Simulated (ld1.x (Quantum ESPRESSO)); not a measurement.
# Lr, ultrasoft: configuration errors across variants

lawrencium (Lr), ultrasoft, made with ld1.x (Quantum ESPRESSO) 7.5 (PBE, scalar-relativistic). Core [Rn], reference 5f14 6d0 7s2 7p0 (charge +1). Waves: 7s (bound): rcut 2.90, rcutus 3.20 bohr; 7s channel at -0.45 Ry: rcut 2.90, rcutus 3.20 bohr; 7p (bound, empty): rcut 2.55, rcutus 3.35 bohr; 7p channel at 4.45 Ry: rcut 2.55, rcutus 3.35 bohr; 6d (bound, empty): rcut 2.85, rcutus 3.00 bohr; 6d channel at 1.65 Ry: rcut 2.85, rcutus 3.00 bohr; 5f (bound): rcut 1.25, rcutus 1.55 bohr; 5f channel at -1.1 Ry: rcut 1.25, rcutus 1.55 bohr. Local part: all-electron potential smoothed inside 2.20 bohr (lloc = -2). Core correction: none. Augmentation charge: PSQ, inside the norm-conserving radii.

All-electron excitation energies from the reference (eV): (1) 5f14 6d0 7s2 7p1 -3.862; (2) 5f14 6d0 7s1 7p0 14.817; (3) 5f14 6d0 7s0 7p0 36.722; (4) 5f14 6d0.5 7s1.5 7p1 -2.038; (5) 5f13 6d1 7s2 7p0 13.714; (6) 5f13 6d1 7s2 7p1 9.602; (7) 5f13 6d0 7s2 7p1 17.431.

1 further variants failed, have other tests or too few solved ones, and are left out.

Errors AE − PS in meV (a dash: test not solved or not reliable):

| change | (1) | (2) | (3) | (4) | (5) | (6) | (7) | bound ghosts |
| --- | --- | --- | --- | --- | --- | --- | --- | --- |
| base | +13 | +42 | +320 | -4.5 | -26 | +106 | -321 | none |
| local potential all-electron potential smoothed inside 3.02 bohr (lloc = -2) | +13 | +42 | +319 | -5.2 | -168 | -20 | -467 | none |
| waves 7s (bound): rcut 2.90, rcutus 3.52 bohr; 7s channel at -0.45 Ry: rcut 2.90, rcutus 3.52 bohr | +13 | +44 | +327 | -6.5 | +108 | +218 | -42 | none |
| core correction a·sin(br)/r model core inside 1.12 bohr | +1.0 | -33 | -153 | -15 | -98 | +29 | -452 | none |
| local potential all-electron potential smoothed inside 3.35 bohr (lloc = -1) | +13 | +42 | +319 | -5.4 | -184 | -33 | -482 | none |

(1) Give the same row for: type TM; waves now 7s (bound): rc 3.20 bohr; 6d (bound): rc 3.00 bohr; 5f (bound): rc 1.55 bohr; 7p (bound): rc 3.35 bohr; local potential the p channel.

Answers

(1) +14, +51, +304, +14, -784, -887, -1200; bound ghosts: none.

Run times: 6 timed runs behind this needed 2.4 to 4.2 s of wall time each (median 2.8 s), on one thread (processor not recorded).
